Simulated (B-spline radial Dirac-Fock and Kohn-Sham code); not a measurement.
## Magnetic form factor of the 5d shell of Md³⁰⁺

System: Md³⁰⁺, configuration [Xe] 4f14 5d3.

Model: Dirac-Fock orbitals of the configuration average with a finite nucleus. Program: a radial atomic solver. ⟨j_K⟩ is the integral of the 5d radial density with the spherical Bessel function j_K(4πsr), s = sin θ/λ.

```
s (Å⁻¹)     ⟨j0⟩    ⟨j2⟩    ⟨j4⟩
      0   1.0000  0.0000  0.0000
   0.04   0.9947  0.0021  0.0000
   0.05   0.9917  0.0033  0.0000
   0.06   0.9881  0.0048  0.0000
   0.08   0.9789  0.0084  0.0000
    0.1   0.9672  0.0131  0.0001
   0.12   0.9530  0.0186  0.0001
   0.16   0.9178  0.0324  0.0004
    0.2   0.8740  0.0492  0.0009
   0.25   0.8091  0.0735  0.0021
   0.32   0.7036  0.1113  0.0052
   0.41   0.5541  0.1604  0.0127
   0.52   0.3717  0.2103  0.0279
   0.66   0.1752  0.2428  0.0561
   0.84   0.0195  0.2252  0.0975
   1.07  -0.0298  0.1387  0.1327
   1.37   0.0210  0.0279  0.1203
```

Radial moments of the shell: ⟨r²⟩ = 0.4515, ⟨r⁴⟩ = 0.2824, ⟨r⁶⟩ = 0.2236 in powers of bohr.

Values without a named source are computed, but for edge energies of neutral atoms, which are taken from tables.
